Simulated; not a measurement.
Gas-phase electronic energies from the program, PBE0-D4/def2-TZVP geometries. CBS: MP2 limit from def2 TZ/QZ plus the TZ coupled-cluster correction, frozen cores. This one scheme is used for every species. DFT in def2-TZVPP. One conformer a species, not always the lowest.

Consider the hydrogenolysis of the Si–F bond: `C[SiH2]N[SiH2]F` + H₂ → `C[SiH2]N[SiH3]` + H–F.

`C[SiH2]N[SiH2]F`:

Cartesian coordinates in Å:
```
C 1.271 -1.686 -0.350
Si 0.685 -0.321 0.776
N -0.013 1.015 -0.088
Si -1.659 1.434 -0.228
F -2.398 0.640 -1.409
H 0.443 -2.078 -0.946
H 2.043 -1.326 -1.035
H 1.697 -2.508 0.232
H 1.834 0.165 1.589
H -0.386 -0.814 1.682
H 0.620 1.542 -0.674
H -1.775 2.870 -0.569
H -2.362 1.065 1.020
```

H₂:

Cartesian coordinates in Å:
```
H -0.322 -0.157 -0.104
H 0.322 0.157 0.104
```

`C[SiH2]N[SiH3]`:

```xyz
13

C     1.228    1.649   -0.757
Si    0.453   -0.039   -0.934
N     0.069   -0.763    0.589
Si   -1.483   -1.155    1.228
H     1.462    2.070   -1.738
H     0.552    2.335   -0.241
H     2.158    1.595   -0.185
H     1.395   -0.910   -1.695
H    -0.827    0.054   -1.684
H     0.857   -1.056    1.151
H    -2.491   -0.312    0.537
H    -1.513   -0.881    2.691
H    -1.860   -2.585    1.039
```

H–F:

```xyz
2

F     0.094   -0.351   -0.282
H    -0.094    0.351    0.282
```

```json
{"level": "PBE0-D4", "ΔE (kcal/mol)": "30.8"}
{"level": "SCS-MP2/def2-TZVPP", "ΔE (kcal/mol)": "33.1"}
```

**Question.** What does CCSD(T)/CBS give? (An estimate is asked.)

**Answer.** The program gave: +32.5 kcal/mol. The listed levels differ from it by -1.7, 0.6 kcal/mol.

Largest T1 diagnostic among the species: 0.011.

CCSD(T)/CBS has its own doubt, a few kJ/mol and more with outer-core shells, so smaller differences from it don't rank the levels.

Wall times of runs on species here (2 to 13 atoms): PBE0-D4/def2-TZVPP single point (4 runs), 0.05 to 3.9 s each; PBE0-D4/def2-TZVP vibrational analysis (3 runs), 0.15 s to 1.8 min each; PBE0-D4/def2-TZVP relaxation (4 runs), 0.15 to 47 s each; CCSD(T)/def2-TZVPP single point (4 runs), 0.1 s to 4.8 min each. They ran on 2 to 4 threads of Arm Neoverse V1 or Intel Xeon Platinum 8488C (where recorded). Some hosts were shared with other jobs. The program was a development build.
